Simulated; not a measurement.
`CCBO` + `OC(F)(F)F` → `CCOC(F)(F)F` + `BO`  (substitution at a C–B bond)

Program: an electronic-structure code. Geometries: PBE0-D4/def2-TZVP. ΔE: electronic, gas phase. CBS: MP2 limit from def2 TZ/QZ plus the TZ coupled-cluster correction, frozen cores. This one scheme is used for every species. Functionals use def2-TZVPP. B3LYP here is the variant with VWN-RPA as its local correlation; programs differ in this. HSE06 is defined as in plane-wave codes. One conformer a species, not always the lowest.

| level | ΔE (kcal/mol) |
| --- | --- |
| LDA (SPW92) | 17.1 |
| BLYP-D4 | 14.6 |
| B97M-V | 16.7 |
| B3LYP-D4 | 15.0 |
| HSE06-D4 | 17.2 |
| PBE | 17.0 |
| BHLYP | 14.9 |
| CCSD/CBS(def2) | 16.1 |

What does CCSD(T)/CBS give? (Best estimate.)

Computed: +16.0 kcal/mol. The listed levels differ from it by 1.1, -1.4, 0.7, -1.0, 1.2, 1.0, -1.1, 0.1 kcal/mol.

What do rigid-rotor, harmonic-oscillator terms from PBE0-D4/def2-TZVP frequencies (298.15 K, 1 bar) make of the CCSD(T)/CBS value? (Best estimate.)

Computed: ΔZPE = -0.5 kcal/mol, ΔH = +15.6 kcal/mol, ΔS = -11 J/(mol·K), ΔG = +16.4 kcal/mol. Modes under 50 cm⁻¹ make the entropy rough.

Largest T1 diagnostic among the species: 0.014.

At CCSD(T), def2-SVP lies −1.9 kcal/mol from the extrapolated value and def2-TZVPP −0.4 kcal/mol. Leaving LDA and LC-ωPBE aside and taking each functional with its dispersion term where it has one, the values, not all of them listed here, spread over 2.6 kcal/mol, from CAM-B3LYP-D4 to HSE06-D4.

CCSD(T)/CBS has its own doubt, a few kJ/mol and more with outer-core shells, so smaller differences from it don't rank the levels.

Wall-clock times of runs on species here (5 to 12 atoms): PBE0-D4/def2-TZVPP single point (4 runs), 0.65 to 5.5 s each on 2 threads, plus one NVIDIA H100 GPU for one of the runs; PBE0-D4/def2-TZVP vibrational analysis (4 runs), 13 s to 4 min each on 2 threads, plus one NVIDIA H100 GPU for one of the runs. The processor wasn't recorded. Some GPUs were shared, so the times are rough. The program was a development build.
